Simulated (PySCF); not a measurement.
Here is a job for PySCF.
```python
from pyscf import gto, scf, mp

mol = gto.M(
    atom='''
S    -0.00000000   -0.00000000   -0.07864229
H     0.00000000    0.00000000    1.25827659
''',
    basis='aug-pcseg-1',
    charge=-1,
    verbose=4,
)

mf = scf.RHF(mol)
mf.kernel()

pt = mp.MP2(mf, frozen=5)
pt.kernel()
print('E(MP2) = %.10f' % pt.e_tot)
```

Problem. What does this run give for the nuclear repulsion energy, SCF-reference HOMO-LUMO gap, total energy, SCF-reference HOMO energy?

Solution. 
```yaml
nuclear_repulsion_energy: 6.3331 Eh
SCF-reference HOMO-LUMO gap: 6.88 eV
total_energy: -398.2520 Eh
SCF-reference HOMO energy: -2.59 eV
```
